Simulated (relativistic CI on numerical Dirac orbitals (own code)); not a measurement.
## Calculated levels, Ra⁷⁰⁺

Computed by Dirac-Coulomb-Breit CI, KLI orbitals optimised for each configuration, model QED (radiative potential, 1s self-energy scaled to tabulated hydrogen-like ionisation energies), unscaled Slater integrals (own radial code, finite nucleus).

Configuration list (outside the closed core [Ne]): 3s²3p⁶, 3s²3p⁵3d, 3s3p⁶3d, 3s²3p⁵4s, 3s²3p⁵4p, 3s²3p⁵4d, 3s²3p⁵4f, 3s3p⁶4s, 3p⁶3d², 3p⁵3d³, 3p⁵3d²4s, 3p⁵3d²4p, 3p⁵3d²4d, 3p⁵3d²4f, 3p⁶3d4s, 3p⁵3d4s², 3p⁵3d4s4p, 3p⁵3d4s4d, 3p⁵3d4s4f. Double excitations out of closed p, d and f shells are left out; levels of such configurations are missing from the list, as are those of other unlisted configurations, and high levels can miss mixing partners.

```
No.  Configuration  Term  J   E (Ry)    %  Next component (%)  Landé g
  1         3s²3p⁶    ¹S  0    0.000  100                             
  2       3s²3p⁵3d   ³P°  0   21.892  100                             
  3       3s²3p⁵3d   ³P°  1   23.025   63              34 ³D°    1.122
  4       3s²3p⁵3d   ³F°  3   23.248   55              38 ¹F°    1.049
  5       3s²3p⁵3d   ³D°  2   23.668   53              19 ³F°    1.052
  6       3s²3p⁵3d   ³F°  4   35.465  100                        1.232
  7       3s²3p⁵3d   ¹D°  2   36.000   47              43 ³P°    1.192
  8       3s²3p⁵3d   ³D°  3   37.017   70              28 ¹F°    1.218
  9       3s²3p⁵3d   ¹P°  1   39.746   57              23 ³P°    1.003
 10       3s²3p⁵3d   ³F°  2   82.232   74              21 ¹D°    0.747
 11       3s²3p⁵3d   ³D°  1   85.678   46              40 ¹P°    0.820
 12       3s²3p⁵3d   ³P°  2   95.279   46              37 ³D°    1.266
 13       3s²3p⁵3d   ³F°  3   95.738   43              34 ¹F°    1.092
 14        3s3p⁶3d    ³D  1  103.674  100                        0.481
 15        3s3p⁶3d    ³D  2  104.343   67               33 ¹D    1.090
 16        3s3p⁶3d    ³D  3  116.536  100                        1.314
 17        3s3p⁶3d    ¹D  2  117.849   67               33 ³D    1.039
 18         3p⁶3d²    ³F  2  208.860   71               25 ¹D    0.764
 19         3p⁶3d²    ³P  0  211.220   66               34 ¹S         
 20         3p⁶3d²    ³F  3  221.354  100                        1.065
 21         3p⁶3d²    ³P  2  222.376   50               27 ¹D    1.156
 22         3p⁶3d²    ¹G  4  222.653   75               25 ³F    1.044
 23         3p⁶3d²    ³P  1  222.895  100                        1.484
 24         3p⁵3d³   ³D°  2  231.140   28              17 ⁵F°    1.068
 25         3p⁵3d³   ⁵D°  1  231.753   24              23 ³P°    1.020
 26         3p⁵3d³   ³P°  0  232.031   49              43 ⁵D°         
 27         3p⁵3d³   ³F°  3  232.082   25              19 ³G°    1.045
 28         3p⁶3d²    ³F  4  234.613   75               25 ¹G    1.169
 29         3p⁶3d²    ¹D  2  235.515   47               46 ³P    1.191
 30         3p⁶3d²    ¹S  0  237.848   66               34 ³P         
 31         3p⁵3d³   ⁵F°  3  242.745   38              22 ³D°    1.250
 32         3p⁵3d³   ⁵G°  4  243.270   34              22 ³F°    1.174
 33         3p⁵3d³   ⁵S°  2  243.438   24              23 ³P°    1.421
 34         3p⁵3d³   ⁵D°  2  243.781   41              28 ³F°    1.166
 35         3p⁵3d³   ⁵D°  1  243.894   40              34 ³D°    0.977
 36         3p⁵3d³   ³H°  6  243.968   42              26 ³I°    1.093
 37         3p⁵3d³   ³G°  5  244.006   33              33 ³H°    1.126
 38         3p⁵3d³   ³G°  3  244.133   42              20 ³F°    1.037
 39         3p⁵3d³   ⁵D°  0  244.139   40              39 ³P°         
 40         3p⁵3d³   ³F°  4  244.194   28              23 ³H°    1.049
 41         3p⁵3d³   ³G°  4  244.768   37              22 ³F°    1.078
 42         3p⁵3d³   ³D°  2  244.963   33              23 ⁵D°    1.199
 43         3p⁵3d³   ³S°  1  245.055   32              25 ³P°    1.626
 44         3p⁵3d³   ³G°  3  245.101   26              24 ³F°    1.119
 45         3p⁵3d³   ¹H°  5  245.485   32              31 ³G°    1.056
```

Energies count from the lowest computed level; ° marks odd parity.

The mean weight of the leading LS term, summed over parents, in these 45 levels is 55 %, and that of the leading jj configuration (from the same eigenvectors) 99 %, so jj coupling describes them better and the LS labels are nominal.

At this charge energies of transitions that change n are usually good to better than 1 %, and those within a shell (Δn = 0) to a few per cent.

LS names give the leading component of a level, which can be under half, so a name can repeat, a term be missing and a line seem to break the LS rules.

Cost: the run behind this took 4.4 s of wall time on one thread of Intel Xeon Platinum 8259CL (Skylake/Cascade Lake). The host was shared with other jobs, which can slow a run.
